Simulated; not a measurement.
Mo(C6H5CCH)(CO)3 (C11H6MoO3). The state is a singlet with charge 0. Geometry PBE-D4/def2-SVP.

```xyz
21

Mo    0.543    0.541    0.545
C    -0.539   -0.983   -0.928
C     0.042   -1.985   -1.760
C     0.507   -2.849   -2.493
C    -0.939   -1.274    0.417
C    -1.570   -0.274    1.228
C    -1.749    1.038    0.723
C    -1.345    1.356   -0.619
C    -0.722    0.371   -1.422
H     0.939   -3.607   -3.133
H    -0.773   -2.284    0.814
H    -1.874   -0.519    2.254
H    -2.199    1.815    1.357
H    -1.482    2.374   -1.008
H    -0.385    0.613   -2.438
C     1.586   -0.334    1.974
O     2.180   -0.876    2.821
C     1.038    2.257    1.380
O     1.299    3.284    1.873
C     2.231    0.646   -0.476
O     3.211    0.690   -1.108
```

In the def2 sets Mo takes a core potential; there is no spin–orbit coupling. Single mean-field runs in def2-TZVP are fitted with def2-universal-jkfit.

Task: Estimate the orbital energies around the gap (eV) with r2SCAN-D4/def2-TZVP, PBE0-D4/def2-SVP, PBE0-D4/def2-TZVP, BHLYP-D4/def2-TZVP, ωB97M-V/def2-TZVP.

Result: 
| orbital | r2SCAN-D4/def2-TZVP | PBE0-D4/def2-SVP | PBE0-D4/def2-TZVP | BHLYP-D4/def2-TZVP | ωB97M-V/def2-TZVP |
| --- | --- | --- | --- | --- | --- |
| HOMO−13 | -10.78 | -12.09 | -12.10 | -13.68 | -14.61 |
| HOMO−12 | -10.55 | -11.88 | -11.89 | -13.43 | -14.41 |
| HOMO−11 | -10.45 | -11.68 | -11.71 | -13.25 | -14.12 |
| HOMO−10 | -10.42 | -11.65 | -11.68 | -13.23 | -14.09 |
| HOMO−9 | -10.23 | -11.42 | -11.41 | -12.95 | -13.83 |
| HOMO−8 | -10.22 | -11.38 | -11.39 | -12.80 | -13.72 |
| HOMO−7 | -9.95 | -11.12 | -11.12 | -12.63 | -13.42 |
| HOMO−6 | -9.20 | -10.17 | -10.18 | -11.26 | -12.49 |
| HOMO−5 | -8.63 | -9.52 | -9.52 | -10.45 | -11.66 |
| HOMO−4 | -7.59 | -8.55 | -8.59 | -9.69 | -10.88 |
| HOMO−3 | -7.33 | -8.19 | -8.22 | -9.14 | -10.32 |
| HOMO−2 | -5.59 | -6.35 | -6.37 | -7.19 | -8.27 |
| HOMO−1 | -5.59 | -6.26 | -6.30 | -6.98 | -8.11 |
| HOMO | -5.51 | -6.16 | -6.20 | -6.87 | -7.99 |
| LUMO | -2.75 | -2.02 | -2.08 | -1.15 | -0.16 |
| LUMO+1 | -2.38 | -1.59 | -1.66 | -0.68 | 0.32 |
| LUMO+2 | -1.17 | -0.28 | -0.39 | 0.56 | 1.19 |
| LUMO+3 | -1.13 | -0.25 | -0.35 | 0.65 | 1.32 |
| LUMO+4 | -0.63 | 0.22 | -0.02 | 0.74 | 1.49 |
| LUMO+5 | -0.49 | 0.38 | 0.24 | 1.34 | 1.85 |

Wall time of the runs with 21 atoms in the input: PBE0-D4/def2-TZVP single point, 2.6 s; PBE0-D4/def2-SVP single point, 3.3 s; BHLYP-D4/def2-TZVP single point, 4 s; r2SCAN-D4/def2-TZVP single point, 6 s; wB97M-V/def2-TZVP single point, 11 s. They ran on one NVIDIA H100 GPU, with 2 threads of AMD EPYC 7R13. Launch command: `dft run in.yaml --threads 2 --pin off --events-out ev --progress --plain --max-ram 20480MiB --backend cuda --devices 0, --max-vram 18GiB`. The times give a sense of scale, and aren't a controlled comparison. The hosts and some GPUs were shared, so the times are rough. The program was a development build.
